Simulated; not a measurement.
Reactions of CH4BFO (`COBF`).

Program: an electronic-structure code. Geometries: PBE0-D4/def2-TZVP. ΔE: electronic, gas phase. CCSD(T)/CBS is the MP2 limit (def2-TZVPP, def2-QZVPP) plus CCSD(T) − MP2 in def2-TZVPP, frozen cores. This one scheme is used for every species, atoms too. DFT in def2-TZVPP. B3LYP here is the variant with VWN-RPA as its local correlation; programs differ in this. No spin–orbit coupling; open shells (•) take unrestricted orbitals. Spin–orbit coupling would lower the free atoms: a little for F. For Ga, Ge, Se outer-core shells are correlated without core-valence functions, so the limit isn't a true one: a few kJ/mol of doubt a bond, and 10 to 20 or more in all where bonds break to atoms. Scalar relativity is left out up to krypton. Each species was taken in one conformer, which may not be the lowest.

```csv
reaction,CCSD(T)/CBS(def2) (kcal/mol)
`COBF` + `CO[SiH](F)S` → `CO[SiH](F)SC` + `OBF`,-11.1
`COBF` → `BOCF`,49.3
`COBF` + H₂O → `COBO` + H–F,3.3
`COBF` → `BF` + `C=O`,?
`COBF` + `[OH][GeH3]` → `FB[O][GeH3]` + CH₃OH,?
`COBF` + `[GaH2][SeH]` → `C[Se][GaH2]` + `OBF`,-11.2
`COBF` → `[BH]OC`• + F•,174.0
`COBF` + CH₃SH → `COBCS` + H–F,32.0
`COBF` + H₂S → `COBS` + H–F,17.2
`COBF` + `[ZnH2]` → `CO[BH][ZnH]` + H–F,?
```

Question: Fill in the missing values. (An estimate is asked.)

Answer: Computed: `COBF` → `BF` + `C=O`: +62.5 kcal/mol; `COBF` + `[OH][GeH3]` → `FB[O][GeH3]` + CH₃OH: -0.8 kcal/mol; `COBF` + `[ZnH2]` → `CO[BH][ZnH]` + H–F: +40.7 kcal/mol.

Largest T1 diagnostic: 0.016, for `[ZnH2]`.

Wall times of runs on species here (2 to 13 atoms): PBE0-D4/def2-TZVPP single point (22 runs), 0.15 to 3.5 s each on 2 to 4 threads, plus one NVIDIA H100 GPU for one of the runs; PBE0-D4/def2-TZVP vibrational analysis (20 runs), 0.8 s to 2.4 min each on 2 to 4 threads. They ran on various AMD EPYC, Arm Neoverse and Intel Xeon processors (where recorded). Some hosts and some GPUs were shared, so the times are rough. The program was a development build.
